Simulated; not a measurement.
Reactions of C2H8OSi2 (`C=C([SiH3])[SiH2]O`).

Gas-phase electronic energies from the program, PBE0-D4/def2-TZVP geometries. CBS: MP2 limit from def2 TZ/QZ plus the TZ coupled-cluster correction, frozen cores. This one scheme is used for every species, atoms too. DFT in def2-TZVPP. Open shells (•) are unrestricted, without spin–orbit coupling. Spin–orbit coupling would lower the free atoms: a little for C, O, Si. def2 core potentials past Kr. For Br, Sn outer-core shells are correlated without core-valence functions, so the limit isn't a true one: a few kJ/mol of doubt a bond, and 10 to 20 or more in all where bonds break to atoms. Scalar relativity is left out up to krypton. Each species was taken in one conformer, which may not be the lowest. Close contacts that the SMILES don't draw, and that count in the energies: Br···B 2.28 Å in `BC(F)Br`.

```tsv
reaction	ωB97X-V (kcal/mol)	CCSD(T)/CBS(def2) (kcal/mol)
`C=C([SiH3])[SiH2]O` + `N=C(N)S` → `N=C(S)N[SiH2]O` + `C=C[SiH3]`	-11.9	-12.1
`C=C([SiH3])[SiH2]O` + `[NH2][AlH2]` → `[AlH2][NH][SiH3]` + `C=C[SiH2]O`	-11.2	-11.3
`C=C([SiH3])[SiH2]O` + `O[SiH](Br)O[SiH3]` → `[SiH3]O[SiH](Br)O[SiH3]` + `C=C[SiH2]O`	-23.8	-24.0
`C=C([SiH3])[SiH2]O` + `BC(F)Br` → `BC([SiH3])Br` + `C=C(F)[SiH2]O`	-0.7	0.4
`C=C([SiH3])[SiH2]O` + `OC(O)F` → `O[SiH2]OC(O)F` + `C=C[SiH3]`	-25.5	-25.1
`C=C([SiH3])[SiH2]O` → 2 C• + 8 H• + O• + 2 Si•	1127.6	1126.2
`C=C([SiH3])[SiH2]O` + `[OH][SnH2][CH2][SiH3]` → `O[SiH2][SnH2][OH]` + `C=C([SiH3])C[SiH3]`	6.0	7.7
`C=C([SiH3])[SiH2]O` + `O[CH2][ZnH]` → `O[SiH2][CH2][ZnH]` + `C=C(O)[SiH3]`	-18.3	-17.8
`C=C([SiH3])[SiH2]O` + `OC(O)(S)S` → `OC([SiH3])(S)S` + `C=C(O)[SiH2]O`	8.7	8.7
`C=C([SiH3])[SiH2]O` + `B1CN1` → `[SiH3]N1BC1` + `C=C[SiH2]O`	-15.5	-15.8
```

Largest T1 diagnostic: 0.014, for `O[CH2][ZnH]`.

Wall-clock times of runs on species here (6 to 15 atoms): PBE0-D4/def2-TZVPP single point (25 runs), 0.85 to 5.5 s each on 2 to 4 threads, plus one NVIDIA H100 GPU for 2 of the runs; PBE0-D4/def2-TZVP vibrational analysis (17 runs), 29 s to 4.7 min each on 2 to 4 threads. They ran on various AMD EPYC, Arm Neoverse and Intel Xeon processors (where recorded). Some hosts and some GPUs were shared, and the program was a development build.
